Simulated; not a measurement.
Results of a calculation; reference values are marked as such.
Sg0.5+, configuration [Rn] 5f14 6d2.5 7s2 7p1 (fractional occupations, a model configuration). Code: a radial shooting solver on a logarithmic mesh with Libxc functionals. Model: Dirac Kohn-Sham, PBE, spin-unpolarised, spherical densities, finite nucleus; open shells are shared between the two j in proportion to 2j + 1; Fermi nuclear charge, rms radius 5.97 fm (estimated from 0.836 A^(1/3) + 0.57 fm).

Spin-orbit splittings of the eigenvalues, e(l+1/2) - e(l-1/2), with zeta = 2 splitting/(2l+1) and mean radii in bohr:

shell,occ.,splitting (eV),zeta (eV),<r> j=l-1/2,<r> j=l+1/2
2p,6,7971,5314,0.03523,0.04757
3p,6,1903,1268,0.1093,0.1313
3d,10,346.9,138.7,0.1122,0.1184
4p,6,529.8,353.2,0.2488,0.2898
4d,10,90.30,36.12,0.2820,0.2933
4f,14,25.91,7.403,0.2738,0.2791
5p,6,144.3,96.22,0.5181,0.6018
5d,10,20.97,8.389,0.6470,0.6741
5f,14,3.704,1.058,0.8515,0.8751
6p,6,25.31,16.87,1.179,1.433
6d,2.5,1.643,0.6570,2.057,2.211
7p,1,2.173,1.448,3.468,4.342

Cost: the run behind this took 0.19 s on one thread (processor not recorded).
